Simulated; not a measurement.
Reaction (formal exchange of groups at a C–B bond): `O[B]([AlH2])CCl` + `[SiH3][GeH3]` → `ClC[SiH2][GeH3]` + `O[BH][AlH2]`

Program: an electronic-structure code. Geometries: PBE0-D4/def2-TZVP. ΔE: electronic, gas phase. CCSD(T)/CBS is the MP2 limit (def2-TZVPP, def2-QZVPP) plus CCSD(T) − MP2 in def2-TZVPP, frozen cores. Functionals use def2-TZVPP. For Ge outer-core shells are correlated without core-valence functions, which leaves a few kJ/mol of doubt a bond. Scalar relativity is left out up to krypton. Each species was taken in one conformer, which may not be the lowest. Close contacts that the SMILES don't draw, and that count in the energies: Cl···Al 2.60 Å in `O[B]([AlH2])CCl`.

`O[B]([AlH2])CCl`:

Cartesian coordinates in Å:
```
O 0.855 -1.439 -1.219
B 0.286 -0.529 -0.396
Al -0.781 -0.378 1.468
C 0.390 0.986 -0.899
Cl -0.458 1.960 0.379
H 0.784 -2.342 -0.902
H -2.365 -0.559 1.518
H 0.008 -0.264 2.849
H -0.127 1.190 -1.838
H 1.408 1.374 -0.961
```

`[SiH3][GeH3]`:

```xyz
8

Si    1.072   -0.229    0.488
Ge   -1.052    0.225   -0.479
H     1.034   -1.521    1.223
H     1.443    0.853    1.439
H     2.109   -0.311   -0.574
H    -1.443   -0.884   -1.470
H    -1.027    1.563   -1.235
H    -2.137    0.304    0.609
```

`ClC[SiH2][GeH3]`:

Z-matrix (Å, degrees):
```
C
Si 1 1.890
Cl 1 1.786 2 109.6
H 1 1.090 2 111.9 3 119.1
H 1 1.090 2 111.8 3 -119.0
Ge 2 2.378 1 110.3 3 56.7
H 2 1.491 1 107.9 3 177.2
H 2 1.486 1 108.8 3 -65.0
H 6 1.535 2 111.5 1 -73.4
H 6 1.539 2 109.8 1 47.2
H 6 1.539 2 110.0 1 166.1
```

`O[BH][AlH2]`:

```xyz
7

O    -0.615   -1.422    0.762
B     0.243   -0.382    0.608
Al   -0.060    0.992   -1.015
H    -0.408   -1.988    1.513
H     1.147   -0.284    1.409
H     0.627    0.770   -2.438
H    -0.934    2.314   -0.839
```

| level | ΔE (eV) |
| --- | --- |
| ωB97M-V | 0.46 |
| r2SCAN | 0.51 |

**Question.** What does CCSD(T)/CBS give? (Best estimate.)

**Answer.** The calculation gave: +0.41 eV. The listed levels differ from it by 0.05, 0.10 eV.

Largest T1 diagnostic among the species: 0.014.

In def2-TZVPP, CCSD(T) changes the Hartree–Fock value by +0.09 eV (the triples alone add +0.02 eV) and MP2 changes it by +0.07 eV.

CCSD(T)/CBS has its own doubt, a few kJ/mol and more with outer-core shells, so smaller differences from it don't rank the levels.

Wall-clock times of runs on species here (7 to 11 atoms): PBE0-D4/def2-TZVPP single point (4 runs), 0.7 to 4.4 s each on 2 to 4 threads; B97M-V/def2-TZVPP single point (2 runs), 1.9 to 2.5 s each on 2 threads; wB97M-V/def2-TZVPP single point (4 runs), 2.5 to 16 s each on 2 to 4 threads; PBE0-D4/def2-TZVP relaxation (4 runs), 3.3 to 28 s each on 2 to 4 threads; PBE0-D4/def2-TZVP vibrational analysis (2 runs), 17 to 26 s each on 2 threads; CCSD(T)/def2-TZVPP single point (4 runs), 5.5 s to 3.8 min each on 2 to 4 threads. They ran on various AMD EPYC, Arm Neoverse and Intel Xeon processors (where recorded). Some hosts were shared, and the program was a development build.
